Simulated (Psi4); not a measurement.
Here is a job for Psi4.
```
memory 2 GB

molecule {
1 1
Cl   -0.00000000   -0.00000000   -1.57152695
B     0.00000000    0.00000000    0.00000000
Cl    0.00000000    0.00000000    1.57152695
}

set {
  basis def2-svp
}

energy('b3lyp')
print_variables()
```

### Question
Estimate the nuclear repulsion energy that B3LYP/def2-SVP in Psi4 returns for this input.

### Answer
105.9010 Eh

### Question
Give the number of basis functions at the level B3LYP/def2-SVP.

### Answer
50

### Question
What is the computed total energy (B3LYP/def2-SVP)?

### Answer
-944.6989 Eh
